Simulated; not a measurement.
Born–Oppenheimer molecular dynamics of CH$_{5}$NO$_{2}$Si$_{2}$ (11 atoms, charge 0, multiplicity 1). It starts from a relaxed structure.

The calculation used RKS PBE-D4/STO-3G.

```json
{
  "ensemble": "NVT, Nosé–Hoover chain",
  "time step": "0.5 fs",
  "steps asked": "400",
  "set temperature": "500 K",
  "thermostat": "time constant 20 fs, chain length 1",
  "seed": "124634"
}
```

First frame:

```xyz
11
Properties=species:S:1:pos:R:3
N 1.022 -1.986 1.266
C 0.424 -1.028 0.570
O -0.876 -0.484 0.875
Si -1.042 0.719 -0.457
O -1.354 2.286 0.175
Si 0.998 -0.094 -0.995
H 0.321 -2.226 2.064
H -2.235 0.442 -1.254
H -0.534 2.483 0.773
H 2.176 0.749 -0.810
H 1.165 -0.918 -2.188
```

Q: What does the run give?

A: All steps were run.

| Quantity | Value |
| --- | --- |
| steps done | 400 |
| time covered | 200 fs |
| mean temperature over the second half | 492 K |
| spread of the potential energy over the second half | 11.5 meV per atom |
| mean potential energy of the second half above the start | 50.1 meV per atom |

The conserved energy stayed within 0.8 meV per atom of its start (net change 0.22 meV per atom), so the integration is sound. A run of 0.2 ps of so small a system gives no equilibrium averages. Limits of this set-up: minimal basis.

Q: What happens to the structure?

A: The same pairs are bonded in the first frame and the last. Pairs count as bonded within 1.25 times the sum of covalent radii (0.12 Å more for H–H). The details hang on the random start.

Q: How do temperature and energy run in time?

A: 
```json
{"time (fs)": "0", "T (K)": "500", "potential energy less start (eV)": "0.000", "conserved less start (meV/atom)": "0.00"}
{"time (fs)": "10", "T (K)": "222", "potential energy less start (eV)": "0.345", "conserved less start (meV/atom)": "0.16"}
{"time (fs)": "20", "T (K)": "319", "potential energy less start (eV)": "0.330", "conserved less start (meV/atom)": "0.16"}
{"time (fs)": "30", "T (K)": "312", "potential energy less start (eV)": "0.533", "conserved less start (meV/atom)": "0.33"}
{"time (fs)": "40", "T (K)": "813", "potential energy less start (eV)": "0.278", "conserved less start (meV/atom)": "0.10"}
{"time (fs)": "50", "T (K)": "704", "potential energy less start (eV)": "0.840", "conserved less start (meV/atom)": "0.38"}
{"time (fs)": "60", "T (K)": "835", "potential energy less start (eV)": "0.864", "conserved less start (meV/atom)": "0.37"}
{"time (fs)": "70", "T (K)": "704", "potential energy less start (eV)": "0.932", "conserved less start (meV/atom)": "0.29"}
{"time (fs)": "80", "T (K)": "577", "potential energy less start (eV)": "0.938", "conserved less start (meV/atom)": "0.35"}
{"time (fs)": "90", "T (K)": "356", "potential energy less start (eV)": "1.043", "conserved less start (meV/atom)": "0.45"}
{"time (fs)": "100", "T (K)": "509", "potential energy less start (eV)": "0.737", "conserved less start (meV/atom)": "0.42"}
{"time (fs)": "110", "T (K)": "403", "potential energy less start (eV)": "0.751", "conserved less start (meV/atom)": "0.37"}
{"time (fs)": "120", "T (K)": "424", "potential energy less start (eV)": "0.637", "conserved less start (meV/atom)": "0.36"}
{"time (fs)": "130", "T (K)": "285", "potential energy less start (eV)": "0.742", "conserved less start (meV/atom)": "0.28"}
{"time (fs)": "140", "T (K)": "518", "potential energy less start (eV)": "0.491", "conserved less start (meV/atom)": "0.27"}
{"time (fs)": "150", "T (K)": "472", "potential energy less start (eV)": "0.584", "conserved less start (meV/atom)": "0.27"}
{"time (fs)": "160", "T (K)": "560", "potential energy less start (eV)": "0.535", "conserved less start (meV/atom)": "0.40"}
{"time (fs)": "170", "T (K)": "573", "potential energy less start (eV)": "0.518", "conserved less start (meV/atom)": "0.37"}
{"time (fs)": "180", "T (K)": "636", "potential energy less start (eV)": "0.385", "conserved less start (meV/atom)": "0.40"}
{"time (fs)": "190", "T (K)": "469", "potential energy less start (eV)": "0.444", "conserved less start (meV/atom)": "0.26"}
{"time (fs)": "200", "T (K)": "393", "potential energy less start (eV)": "0.432", "conserved less start (meV/atom)": "0.22"}
```

Run time: 19 min on 1 thread of Arm Neoverse V1, with other jobs on the host, peak memory 0.1 GiB.
